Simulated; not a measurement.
Results of a calculation; reference values are marked as such.
Task: Am66+, configuration [Ar] 3d10 4s1. Code: a radial shooting solver on a logarithmic mesh with Libxc functionals. Model: Dirac Kohn-Sham, LDA (Slater exchange, Perdew-Wang correlation), spin-unpolarised, spherical densities, finite nucleus; Fermi nuclear charge, rms radius 5.9048 fm. Some entries of the table are withheld. Estimate them.

orbital,occ.,eigenvalue (eV),<r^2> (bohr^2),<r> (bohr)
1s1/2,2,(1),(2),0.01302
2s1/2,2,-27879.87,0.003488,0.05369
2p1/2,2,-27123.06,0.002379,0.04322
2p3/2,4,-22606.70,0.003526,0.05379
3s1/2,2,-10033.72,0.02179,(3)
3p1/2,2,-9695.454,0.01939,0.1286
3p3/2,4,-8595.422,0.02481,0.1462
3d3/2,4,-8075.449,0.01833,(4)
3d5/2,6,-7851.373,0.01974,(5)
4s1/2,1,-5024.701,0.08249,0.2702

Result: 
(1) 1s1/2 eigenvalue (eV): -129334.9
(2) 1s1/2 <r^2> (bohr^2): 0.0002393
(3) 3s1/2 <r> (bohr): 0.1376
(4) 3d3/2 <r> (bohr): 0.1254
(5) 3d5/2 <r> (bohr): 0.1305

Cost: the run behind this needed 0.05 s of wall time on one thread (processor not recorded).
